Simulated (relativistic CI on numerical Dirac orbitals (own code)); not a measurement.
## Level scheme of Ac⁴⁶⁺

Method of calculation: Dirac-Coulomb-Breit CI, separate exchange-only KLI orbitals for each configuration, model QED (radiative potential, 1s self-energy scaled to tabulated hydrogen-like ionisation energies), unscaled Slater integrals (own radial code, finite nucleus).

Configuration list (outside the closed core [Ar] 3d10): 4s2.4p6.4d7, 4s2.4p6.4d6.4f, 4s2.4p5.4d8, 4s2.4p5.4d7.4f, 4s.4p6.4d8, 4s.4p6.4d7.4f, 4s2.4p6.4d6.5s, 4s2.4p6.4d5.4f.5s, 4s2.4p6.4d6.5p, 4s2.4p5.4d7.5s, 4s2.4p6.4d6.5f, 4p6.4d8.4f, 4s2.4p6.4d5.5s.5p, 4s.4p6.4d7.5s, 4s2.4p6.4d6.6s, 4p6.4d9, 4p5.4d10, 4p5.4d9.4f, 4s2.4p6.4d5.5s2, 4s2.4p6.4d4.4f.5s2, 4s2.4p5.4d5.4f.5s2, 4s.4p6.4d5.4f.5s2, 4p6.4d8.5s, 4p5.4d9.5s, 4p5.4d8.4f.5s, 4p6.4d7.5s2, 4p6.4d6.4f.5s2, 4p5.4d8.5s2, 4p5.4d7.4f.5s2. Double excitations out of closed p, d and f shells are left out; levels of such configurations are missing from the list, as are those of other unlisted configurations, and high levels can miss mixing partners.

The lowest level is 4s2.4p6.4d7 4F_9/2, with 56 % of that term; Hund's rules for 4s2.4p6.4d7 give 4F with J = 9/2, in agreement.

| No. | Configuration | Term | J | E (cm⁻¹) | % | Landé g | jj configuration (%) |
| --- | --- | --- | --- | --- | --- | --- | --- |
| 1 | 4s2.4p6.4d7 | 4F | 9/2 | 0 | 56 | 1.217 | 4d5/2^3 (99) |
| 2 | 4s2.4p6.4d7 | 2P | 3/2 | 55164 | 49 | 1.210 | 4d5/2^3 (99) |
| 3 | 4s2.4p6.4d7 | 2D | 5/2 | 91577 | 51 | 1.216 | 4d5/2^3 (98) |
| 4 | 4s2.4p6.4d7 | 4F | 7/2 | 363159 | 83 | 1.178 | 4d3/2^3 4d5/2^4 (99) |
| 5 | 4s2.4p6.4d7 | 4F | 9/2 | 392676 | 38 | 1.114 | 4d3/2^3 4d5/2^4 (98) |
| 6 | 4s2.4p6.4d7 | 4P | 3/2 | 407170 | 37 | 1.035 | 4d3/2^3 4d5/2^4 (99) |
| 7 | 4s2.4p6.4d7 | 4P | 5/2 | 415239 | 57 | 1.378 | 4d3/2^3 4d5/2^4 (98) |
| 8 | 4s2.4p6.4d7 | 2P | 1/2 | 422067 | 50 | 1.658 | 4d3/2^3 4d5/2^4 (99) |
| 9 | 4s2.4p6.4d7 | 2H | 11/2 | 428548 | 99 | 1.084 | 4d3/2^3 4d5/2^4 (99) |
| 10 | 4s2.4p6.4d7 | 2F | 7/2 | 459848 | 57 | 1.037 | 4d3/2^3 4d5/2^4 (98) |
| 11 | 4s2.4p6.4d7 | 2F | 5/2 | 476534 | 59 | 1.007 | 4d3/2^3 4d5/2^4 (98) |
| 12 | 4s2.4p6.4d7 | 2D | 3/2 | 561799 | 88 | 0.807 | 4d3/2^3 4d5/2^4 (98) |
| 13 | 4s2.4p6.4d7 | 4F | 5/2 | 759855 | 65 | 1.090 | 4d3/2^2 4d5/2^5 (98) |
| 14 | 4s2.4p6.4d7 | 4P | 3/2 | 776151 | 37 | 1.146 | 4d3/2^2 4d5/2^5 (99) |
| 15 | 4s2.4p6.4d7 | 2H | 9/2 | 798075 | 56 | 1.003 | 4d3/2^2 4d5/2^5 (99) |
| 16 | 4s2.4p6.4d7 | 4P | 1/2 | 801924 | 50 | 1.666 | 4d3/2^2 4d5/2^5 (99) |
| 17 | 4s2.4p6.4d7 | 2G | 7/2 | 810480 | 45 | 1.034 | 4d3/2^2 4d5/2^5 (98) |
| 18 | 4s2.4p6.4d7 | 2D | 5/2 | 919620 | 67 | 1.164 | 4d3/2^2 4d5/2^5 (98) |
| 19 | 4s2.4p6.4d7 | 2D | 3/2 | 1187410 | 52 | 0.835 | 4d3/2 4d5/2^6 (99) |
| 20 | 4d6(3F).4f | 4G° | 9/2 | 2131813 | 21 | 1.106 | 4d5/2^2 4f5/2 (93) |
| 21 | 4d6(3F).4f | 4F° | 7/2 | 2152561 | 18 | 1.181 | 4d5/2^2 4f5/2 (89) |
| 22 | 4d6(3F).4f | 4H° | 11/2 | 2159534 | 22 | 1.143 | 4d5/2^2 4f5/2 (89) |
| 23 | 4d6(3F).4f | 4D° | 5/2 | 2172686 | 18 | 1.209 | 4d5/2^2 4f5/2 (90) |
| 24 | 4d6(3P).4f | 4D° | 1/2 | 2178362 | 49 | 0.433 | 4d5/2^2 4f5/2 (88) |
| 25 | 4d6(3P).4f | 4D° | 3/2 | 2182059 | 28 | 1.024 | 4d5/2^2 4f5/2 (95) |
| 26 | 4d6(3F).4f | 4P° | 3/2 | 2197923 | 17 | 1.439 | 4d5/2^2 4f5/2 (86) |
| 27 | 4d6(3P).4f | 4F° | 5/2 | 2198339 | 21 | 1.059 | 4d5/2^2 4f5/2 (94) |
| 28 | 4p5.4d8(3F) | 4G° | 11/2 | 2200814 | 81 | 1.244 | 4p3/2^3 4d5/2^4 (89) |
| 29 | 4d6(3F).4f | 4H° | 13/2 | 2201327 | 22 | 1.119 | 4d5/2^2 4f5/2 (87) |
| 30 | 4p5.4d8(3F) | 4F° | 9/2 | 2210952 | 30 | 1.191 | 4p3/2^3 4d5/2^4 (50) |
| 31 | 4p5.4d8(1D) | 2D° | 5/2 | 2223030 | 43 | 1.211 | 4p3/2^3 4d5/2^4 (76) |
| 32 | 4d6(3P).4f | 2G° | 9/2 | 2224470 | 21 | 1.072 | 4d5/2^2 4f5/2 (86) |
| 33 | 4p5.4d8(1D) | 2P° | 1/2 | 2231304 | 27 | 1.124 | 4p3/2^3 4d5/2^4 (50) |
| 34 | 4d6(3P).4f | 4F° | 7/2 | 2231808 | 18 | 1.102 | 4d5/2^2 4f5/2 (69) |
| 35 | 4p5.4d8(1D) | 2F° | 7/2 | 2242126 | 29 | 1.192 | 4p3/2^3 4d5/2^4 (56) |
| 36 | 4d6(3F).4f | 4H° | 13/2 | 2278837 | 35 | 1.157 | 4d5/2^2 4f7/2 (85) |
| 37 | 4p5.4d8(3F) | 2F° | 7/2 | 2280421 | 19 | 1.179 | 4d5/2^2 4f7/2 (57) |
| 38 | 4d6(3P).4f | 2D° | 3/2 | 2293551 | 24 | 1.078 | 4d5/2^2 4f7/2 (67) |
| 39 | 4d6(3F).4f | 4I° | 15/2 | 2296844 | 42 | 1.190 | 4d5/2^2 4f7/2 (98) |
| 40 | 4d6(1S).4f | 2F° | 5/2 | 2305788 | 30 | 0.933 | 4d5/2^2 4f5/2 (81) |
| 41 | 4d6(3P).4f | 4G° | 11/2 | 2333919 | 36 | 1.200 | 4d5/2^2 4f7/2 (91) |
| 42 | 4d6(3P).4f | 4F° | 9/2 | 2339294 | 34 | 1.198 | 4d5/2^2 4f7/2 (94) |
| 43 | 4p5.4d8(3P) | 4D° | 7/2 | 2340554 | 23 | 1.289 | 4p3/2^3 4d5/2^4 (43) |
| 44 | 4s2.4p6.4d6.4f | 2G° | 9/2 | 2355796 | 17 | 1.194 | 4d5/2^2 4f7/2 (49) |
| 45 | 4p5.4d8(3F) | 2D° | 5/2 | 2360862 | 31 | 1.196 | 4p3/2^3 4d5/2^4 (57) |
| 46 | 4d6(3P).4f | 4G° | 11/2 | 2372926 | 17 | 1.117 | 4d5/2^2 4f7/2 (60) |
| 47 | 4p5.4d8(1S) | 2P° | 3/2 | 2387622 | 29 | 1.226 | 4p3/2^3 4d5/2^4 (50) |
| 48 | 4p5.4d8(1D) | 2P° | 3/2 | 2397804 | 24 | 1.172 | 4p3/2^3 4d5/2^4 (49) |
| 49 | 4d6(3F).4f | 4P° | 1/2 | 2400793 | 25 | 1.318 | 4d5/2^2 4f7/2 (44) |
| 50 | 4d6(1D).4f | 2F° | 5/2 | 2407877 | 19 | 1.044 | 4d5/2^2 4f7/2 (45) |
| 51 | 4s2.4p6.4d6.4f | 2D° | 3/2 | 2436447 | 17 | 1.380 | 4d5/2^2 4f7/2 (46) |
| 52 | 4d6(1S).4f | 2F° | 7/2 | 2445954 | 29 | 1.165 | 4d5/2^2 4f7/2 (87) |
| 53 | 4d6(1G).4f | 2F° | 5/2 | 2449608 | 20 | 1.080 | 4d5/2^2 4f7/2 (52) |
| 54 | 4d6(3P).4f | 4F° | 7/2 | 2450923 | 19 | 1.092 | 4d5/2^2 4f7/2 (59) |
| 55 | 4d6(5D).4f | 6G° | 7/2 | 2477550 | 31 | 1.038 | 4d3/2^3 4d5/2^3 4f5/2 (91) |
| 56 | 4d6(3H).4f | 4I° | 9/2 | 2489509 | 22 | 1.041 | 4d3/2^3 4d5/2^3 4f5/2 (94) |
| 57 | 4d6(5D).4f | 6F° | 5/2 | 2493813 | 20 | 1.116 | 4d3/2^3 4d5/2^3 4f5/2 (86) |
| 58 | 4d6(5D).4f | 6D° | 1/2 | 2501818 | 44 | 2.238 | 4d3/2^3 4d5/2^3 4f5/2 (93) |
| 59 | 4d6(5D).4f | 6D° | 3/2 | 2502275 | 23 | 1.284 | 4d3/2^3 4d5/2^3 4f5/2 (89) |
| 60 | 4d6(3H).4f | 4I° | 11/2 | 2510029 | 33 | 1.058 | 4d3/2^3 4d5/2^3 4f5/2 (92) |
| 61 | 4d6(3P).4f | 4F° | 3/2 | 2517155 | 29 | 0.631 | 4d3/2^3 4d5/2^3 4f5/2 (89) |
| 62 | 4s2.4p6.4d6.4f | 4H° | 7/2 | 2518308 | 21 | 1.114 | 4d3/2^3 4d5/2^3 4f5/2 (92) |
| 63 | 4d6(5D).4f | 4F° | 9/2 | 2520172 | 21 | 1.130 | 4d3/2^3 4d5/2^3 4f5/2 (93) |
| 64 | 4d6(3G).4f | 4I° | 13/2 | 2529154 | 25 | 1.062 | 4d3/2^3 4d5/2^3 4f5/2 (93) |
| 65 | 4s2.4p6.4d6.4f | 4D° | 5/2 | 2531574 | 23 | 1.331 | 4d3/2^3 4d5/2^3 4f5/2 (94) |
| 66 | 4d6(3H).4f | 4G° | 11/2 | 2533038 | 28 | 1.084 | 4d3/2^3 4d5/2^3 4f5/2 (94) |
| 67 | 4d6(3D).4f | 4H° | 7/2 | 2541163 | 19 | 1.086 | 4d3/2^3 4d5/2^3 4f5/2 (90) |
| 68 | 4d6(3H).4f | 4K° | 15/2 | 2547961 | 32 | 1.039 | 4d3/2^3 4d5/2^3 4f5/2 (96) |
| 69 | 4d6(3P).4f | 4D° | 1/2 | 2551751 | 35 | 0.741 | 4d3/2^3 4d5/2^3 4f5/2 (84) |
| 70 | 4d6(3G).4f | 4H° | 13/2 | 2553994 | 29 | 1.091 | 4d3/2^3 4d5/2^3 4f5/2 (88) |

Energies count from the lowest computed level; ° marks odd parity. Percentages are summed over parent terms; the parents shown are those of the largest component, closed shells are left out there. Filled j subshells are mostly left out of the jj labels.

The mean weight of the leading LS term, summed over parents, in these 70 levels is 35 %, and that of the leading jj configuration (from the same eigenvectors) 83 %, so jj coupling describes them better and the LS labels are nominal.

At this charge energies of transitions that change n are usually good to better than 1 %, and those within a shell (Δn = 0) to a few per cent.

LS names give the leading component of a level, which can be under half, so a name can repeat, a term be missing and a line seem to break the LS rules.

Cost: the calculation behind this took 11 s of wall time on one thread of Intel Xeon 6975P-C (Granite Rapids). The host was shared with other jobs, which can slow a run.
